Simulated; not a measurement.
H₃O (SMILES [OH3+]), charge +1, singlet, at a GFN2-xTB geometry; B3LYP/aug-cc-pVDZ.

A correct input:

The program was given this input:
Input:
```yaml
crystal:
  periodic: [false, false, false]
  atoms:
    - {symbol: O, position_ang: [-0.00167239, -0.00130373, 0.07756824]}
    - {symbol: H, position_ang: [-0.56475946, -0.74616725, -0.23172079]}
    - {symbol: H, position_ang: [-0.36026076, 0.87153693, -0.20012221]}
    - {symbol: H, position_ang: [0.93839937, -0.11493987, -0.18870292]}
basis:
  gaussian:
    orbitals: aug-cc-pVDZ
hamiltonian:
  xc: b3lyp
total_charge: 1
```

It converges to -76.71472 Eh.

Edit:
```diff
 total_charge: 1
+magnetization: {spin_polarized: true, initial_magnetization: 2}
```

**Question.** What does the program do after this edit?

**Answer.** 2 unpaired electrons were typed, another state of the same parity. The run ends without an error, but with the wrong result: -76.31584 Eh against -76.71472 Eh for the correct input (250.3 kcal/mol). Signs: <S^2> 2.00 in place of 0.00.

Edit:
```diff
   xc: b3lyp
-total_charge: 1
+total_charge: 2
```

**Question.** What happens when this is run?

**Answer.** The charge was typed as 2. The run ends without an error, but with the wrong result: -75.79999 Eh against -76.71472 Eh for the correct input (574.0 kcal/mol). Signs: <S^2> 0.75 in place of 0.00.

Edit:
Input:
```diff
 hamiltonian:
-  xc: b3lyp
+  xc: b3yp
 total_charge: 1
```

**Question.** What happens when this is run?

**Answer.** The functional is misspelt as b3yp. The program stops before any SCF cycle: `Error: YAML parse error: error: line 12 column 7: hamiltonian.xc: unknown variant 'b3yp', expected one of 'lda', 'lda-pw', 'pw92', 'pbe', 'pbesol', 'rpbe', 'revpbe', 'blyp', 'pbe0', 'revpbe0', 'b3lyp', 'b3lyp5', 'hse06', 'wpbeh', 'hiss', 'lc_wpbe', 'cam_b3lyp'`.

Edit:
```diff
   xc: b3lyp
-total_charge: 1
+total_charge: 1.5
```

**Question.** What does the program do after this edit?

**Answer.** The charge isn't a whole number. The program stops before any SCF cycle: `Error: invalid value for 'total_charge': a molecule in open space takes a whole number`.
